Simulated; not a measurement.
Reactions of C$_{2}$H$_{9}$NOSi (`C[SiH2]C(N)O`).

Calculated with an electronic-structure code (gas phase, PBE0-D4/def2-TZVP geometries, no zero-point term in ΔE). CBS: MP2 limit from def2 TZ/QZ plus the TZ coupled-cluster correction, frozen cores. This one scheme is used for every species. DFT in def2-TZVPP. One conformer a species, not always the lowest.

```json
{"reaction": "`C[SiH2]C(N)O` → `CO[SiH](C)N`", "CCSD(T)/CBS(def2) (kJ/mol)": "?"}
{"reaction": "`C[SiH2]C(N)O` + `[OH][AlH][OH]` → `C[SiH2][AlH][OH]` + `NC(O)O`", "CCSD(T)/CBS(def2) (kJ/mol)": "147"}
{"reaction": "`C[SiH2]C(N)O` → `C[Si](C)(N)O`", "CCSD(T)/CBS(def2) (kJ/mol)": "-333"}
{"reaction": "`C[SiH2]C(N)O` → `CN(C)[SiH2]O`", "CCSD(T)/CBS(def2) (kJ/mol)": "-167"}
{"reaction": "`C[SiH2]C(N)O` → `CC(N)O` + `[SiH2]`", "CCSD(T)/CBS(def2) (kJ/mol)": "235"}
{"reaction": "`C[SiH2]C(N)O` + H–F → `C[SiH2]C(N)F` + H₂O", "CCSD(T)/CBS(def2) (kJ/mol)": "-14"}
{"reaction": "`C[SiH2]C(N)O` → `CN([SiH3])CO`", "CCSD(T)/CBS(def2) (kJ/mol)": "?"}
{"reaction": "`C[SiH2]C(N)O` + `[SiH3]S` → `NC(O)S[SiH3]` + `C[SiH3]`", "CCSD(T)/CBS(def2) (kJ/mol)": "12"}
{"reaction": "`C[SiH2]C(N)O` + `N[SiH3]` → `NC(O)N[SiH3]` + `C[SiH3]`", "CCSD(T)/CBS(def2) (kJ/mol)": "10"}
{"reaction": "`C[SiH2]C(N)O` → `C[SiH2]NCO`", "CCSD(T)/CBS(def2) (kJ/mol)": "?"}
```

Problem. Fill in the missing values. (Best estimate.)

Solution. The program gave: `C[SiH2]C(N)O` → `CO[SiH](C)N`: -225.5 kJ/mol; `C[SiH2]C(N)O` → `CN([SiH3])CO`: +3.0 kJ/mol; `C[SiH2]C(N)O` → `C[SiH2]NCO`: -73.3 kJ/mol.

Largest T1 diagnostic: 0.014, for `[SiH2]`.

Wall-clock times of runs on species here (2 to 14 atoms): PBE0-D4/def2-TZVPP single point (19 runs), 0.15 to 3.5 s each on 2 to 4 threads, plus one NVIDIA H100 GPU for one of the runs; CCSD(T)/def2-TZVPP single point (19 runs), 0.25 s to 4.8 min each on 2 to 4 threads, plus one NVIDIA H100 GPU for one of the runs. They ran on various AMD EPYC, Arm Neoverse and Intel Xeon processors (where recorded). Some hosts and some GPUs were shared, so the times are rough. The program was a development build.
